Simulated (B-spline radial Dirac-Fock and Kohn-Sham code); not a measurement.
Model: ΔSCF Dirac-Fock with Breit, self-energy and vacuum polarisation, finite nucleus, configuration average. Program: a radial atomic solver. Correlation energy is missing from these numbers.

**Question.** An atom or ion in its tabulated ground configuration has these computed binding energies (the last is its least bound level). Which is it?

```csv
level,binding energy (eV)
2s,28654.9
3s,9356.0
3p1/2,8947.7
3p3/2,7695.6
3d5/2,6833.2
4d3/2,3262.6
4d5/2,3186.4
```

**Answer.** Cf⁵²⁺: Z = 98 with 46 electrons, [Kr] 4d10.

**Question.** Identify the element and charge state from the binding energies below (tabulated ground configuration; the least bound level is included).

```
level  binding energy (eV)
    K              99526.3
   L1              19180.9
   L2              18457.5
   M4               4124.0
   M5               3995.0
   N2               1981.3
 N6,7               1248.2
```

**Answer.** Rn³²⁺: Z = 86 with 54 electrons, [Kr] 4d10 4f8. The hydrogen-like estimate √(E/Ry) = 85.5 for the K level lies 0.5 below Z (screening lowers it, relativity raises it); the outermost level, at 1248.2 eV, fixes the charge.

**Question.** Identify the element and charge state from the binding energies below (tabulated ground configuration; the least bound level is included).

```csv
level,binding energy (eV)
K,76411.9
L2,13125.3
L3,11515.6
M5,2335.7
N4,602.0
N5,586.2
"O2,3",305.9
```

**Answer.** Ir¹⁴⁺: Z = 77 with 63 electrons, [Kr] 4d10 4f14 5s2 5p1. The hydrogen-like estimate √(E/Ry) = 74.9 for the K level lies 2.1 below Z (screening lowers it, relativity raises it); the outermost level, at 305.9 eV, fixes the charge.

**Question.** An atom or ion in its tabulated ground configuration has these computed binding energies (the last is its least bound level). Which is it?

```
level  binding energy (eV)
   1s               7059.3
   2s               1257.8
2p1/2               1142.1
2p3/2               1131.5
```

**Answer.** Mn¹⁵⁺: Z = 25 with 10 electrons, [He] 2s2 2p6. The hydrogen-like estimate √(E/Ry) = 22.8 for the K level lies 2.2 below Z; the outermost level, at 1131.5 eV, fixes the charge.

**Question.** An atom or ion in its tabulated ground configuration has these computed binding energies (the last is its least bound level). Which is it?

| level | binding energy (eV) |
| --- | --- |
| 4s | 2699.5 |
| 4p3/2 | 1870.2 |
| 5s | 729.0 |
| 5p1/2 | 626.0 |
| 5p3/2 | 463.9 |
| 6s | 174.9 |
| 6d | 61.71 |

**Answer.** Hs⁵⁺: Z = 108 with 103 electrons, [Rn] 5f14 6d3.
